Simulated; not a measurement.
Consider the redistribution: `CBNBN` + `C[SiH2]C=O` → `CB[SiH2]C` + `NBNC=O`.

Calculated with an electronic-structure code (gas phase, PBE0-D4/def2-TZVP geometries, no zero-point term in ΔE). CCSD(T)/CBS adds triple-zeta CCSD(T) − MP2 to the extrapolated MP2 energy (def2 sets, frozen cores). Functionals use def2-TZVPP. Each species was taken in one conformer, which may not be the lowest.

`CBNBN`:

Z-matrix (Å, degrees):
```
C
B 1 1.566
H 1 1.096 2 110.3
H 1 1.096 2 110.2 3 -115.8
H 1 1.094 2 114.4 3 122.2
N 2 1.407 1 122.7 3 -122.9
H 2 1.205 1 119.4 3 57.2
B 6 1.446 2 129.0 1 -179.9
H 6 1.010 2 116.3 1 0.0
N 8 1.394 6 122.4 2 -0.2
H 8 1.199 6 118.8 2 179.8
H 10 1.003 8 122.1 6 -179.9
H 10 1.006 8 123.4 6 -0.1
```

`C[SiH2]C=O`:

```xyz
10

C     0.467    0.775   -1.126
Si   -0.727    0.052    0.104
C     0.226   -1.069    1.345
O     1.419   -1.234    1.274
H     0.977   -0.021   -1.671
H     1.226    1.370   -0.613
H    -0.048    1.415   -1.846
H    -1.769   -0.799   -0.536
H    -1.427    1.093    0.909
H    -0.345   -1.582    2.158
```

`CB[SiH2]C`:

Cartesian coordinates in Å:
```
C -1.484 1.037 0.839
B -0.764 1.018 -0.536
Si 0.741 -0.235 -1.027
C 1.227 -1.455 0.317
H -2.529 1.357 0.800
H -1.389 0.137 1.449
H -0.959 1.840 1.387
H -1.082 1.843 -1.350
H 1.936 0.572 -1.421
H 0.326 -0.988 -2.252
H 0.377 -2.084 0.596
H 2.035 -2.111 -0.015
H 1.565 -0.932 1.215
```

`NBNC=O`:

Cartesian coordinates in Å:
```
N 0.877 -1.662 0.103
B 0.684 -0.300 -0.139
N -0.602 0.304 0.114
C -0.929 1.623 -0.078
O -0.193 2.480 -0.486
H 0.176 -2.292 0.453
H 1.763 -2.104 -0.066
H 1.574 0.369 -0.554
H -1.366 -0.253 0.465
H -1.983 1.836 0.190
```

```tsv
level	ΔE (kcal/mol)
PBE-D4	21.2
PBE0-D4	21.5
ωB97M-V	25.3
B2PLYP	24.7
r2SCAN	22.0
HF/def2-TZVPP	23.9
CCSD/def2-TZVPP	25.1
CCSD/CBS(def2)	25.6
```

Problem. What does CCSD(T)/CBS give? (Estimate.)

Solution. Computed: +25.7 kcal/mol. The listed levels differ from it by -4.5, -4.2, -0.4, -1.0, -3.7, -1.8, -0.6, -0.1 kcal/mol.

Largest T1 diagnostic among the species: 0.015.

In def2-TZVPP, CCSD(T) changes the Hartree–Fock value by +1.3 kcal/mol (the triples alone add +0.1 kcal/mol) and MP2 changes it by +1.7 kcal/mol.

CCSD(T)/CBS has its own doubt, a few kJ/mol and more with outer-core shells, so smaller differences from it don't rank the levels.

Wall times of runs on species here (10 to 13 atoms): PBE0-D4/def2-TZVPP single point (4 runs), 2 to 5.5 s each; PBE-D4/def2-TZVPP single point (4 runs), 1.9 to 5.5 s each; wB97M-V/def2-TZVPP single point (4 runs), 8.5 to 24 s each; PBE0-D4/def2-TZVP relaxation (4 runs), 18 to 46 s each; CCSD(T)/def2-TZVPP single point (4 runs), 78 s to 4.7 min each; PBE0-D4/def2-TZVP vibrational analysis (3 runs), 87 s to 4.6 min each. They ran on 2 to 4 threads of various Arm Neoverse processors (where recorded). Some hosts were shared with other jobs. The program was a development build.
